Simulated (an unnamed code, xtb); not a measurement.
**Two isomers of BF3H3P**

Structure X: `[BH3-][P+](F)(F)F`, a singlet. Structure Y: `F[BH2-][PH+](F)F`, a singlet. Both are isolated molecules in the gas phase, relaxed with B3LYP-D3(BJ)/6-311G**; the shapes shown needn't be the lowest conformers.

X (Å):

```xyz
8

B    -1.5431    0.8608   -0.4649
F     0.6598   -0.8785    0.4247
F    -1.2624   -2.0688   -0.3964
F    -1.3245   -1.0361    1.7752
P    -0.8971   -0.7082    0.2993
H    -1.0591    0.8393   -1.5655
H    -2.7346    0.7032   -0.4246
H    -1.1124    1.7102    0.2694
```

Y (Å):

```yaml
atoms:
  - { symbol: B, position_ang: [-1.6948, -1.1238, -0.0588] }
  - { symbol: F, position_ang: [-2.3042, -1.3445, 1.1667] }
  - { symbol: F, position_ang: [-0.0287, 0.9543, -1.3200] }
  - { symbol: F, position_ang: [0.7453, 0.6378, 0.9827] }
  - { symbol: P, position_ang: [-0.5784, 0.5373, 0.1055] }
  - { symbol: H, position_ang: [-0.9382, -1.9591, -0.4788] }
  - { symbol: H, position_ang: [-2.3928, -0.5982, -0.9122] }
  - { symbol: H, position_ang: [-1.2042, 1.7422, 0.4992] }
```

Energies in hartree; the thermal terms are from B3LYP-D3(BJ)/6-311G** harmonic frequencies (ideal gas, rigid rotor, one conformer each, 400 K, 1 atm) and include the zero-point energy:

|  | X | Y |
| --- | --- | --- |
| E, CCSD(T)/def2-SVP | −665.997407 | −665.997963 |
| E, MP2/def2-SVP | −665.952603 | −665.950496 |
| E, MP2/def2-TZVPP | −666.765413 | −666.749888 |
| zero-point energy | 0.039380 | 0.039801 |
| H(400 K) − E | 0.050684 | 0.051267 |
| G(400 K) − E | −0.002255 | −0.005398 |

**Question.** Correct the CCSD(T) difference for the basis set by the MP2 change, then work out ΔE, ΔE₀, ΔH and ΔG for X → Y in kJ/mol (1 Eh = 2625.50 kJ/mol) and the equilibrium ratio [Y]/[X].

**Answer.** 1. Differences Y − X: CCSD(T) −0.000556, MP2 in the small set +0.002107, MP2 in the large set +0.015525 Eh.
2. ΔE = −0.000556 + (+0.015525 − (+0.002107)) = +0.012862 Eh = +33.77 kJ/mol.
3. ΔE₀ = ΔE + ΔZPE = +0.012862 + (+0.000421) Eh = +34.87 kJ/mol.
4. ΔH = ΔE + (+0.000583) Eh = +35.30 kJ/mol.
5. ΔG = ΔE + (−0.003143) Eh = +25.52 kJ/mol, so ΔS = (ΔH − ΔG)/T = +24.5 J/(mol K).
6. kT = 1.2667 mEh, so K = [Y]/[X] = exp(−ΔG/kT) = exp(−7.67) ≈ 4.7 × 10^−4.

The sums favour X, but ΔE leans on the basis-set step (CCSD(T) alone has the other sign or is under 1 kcal/mol), so the order isn't settled. An error of 4 kJ/mol in ΔG would change K by a factor of 3.3. The basis-set step is large, which makes the value less sure. CCSD(T)/def2-SVP found them nearly level. HF/STO-3G, HF/def2-SVP gave ΔE the other sign. Mirror images and further conformers aren't counted.

As drawn, Y has 1 B–F, 1 P–H in place of 1 F–P, 1 B–H.

Other levels gave ΔE = +20.0 (GFN2-xTB); −62.2 (HF/STO-3G, GFN2-xTB geometries); +26.2 (r2SCAN-D4/def2-SVP, GFN2-xTB geometries); +6.4 (B3LYP-D3(BJ)/6-311G**); −20.5 (HF/def2-SVP); +5.5 (MP2/def2-SVP); −1.5 (CCSD(T)/def2-SVP) kJ/mol. The correlated steps freeze 9 core orbitals. Programs: unnamed code, xtb 6.7.1.

Wall time of the runs with 8 atoms in the input: unnamed code (12 runs), 0.59 s to 2.9 min each. They ran on 2 threads of AMD EPYC (Zen 3). Each time covers all that its run computed. The hosts were shared, and the unnamed code was a development build.
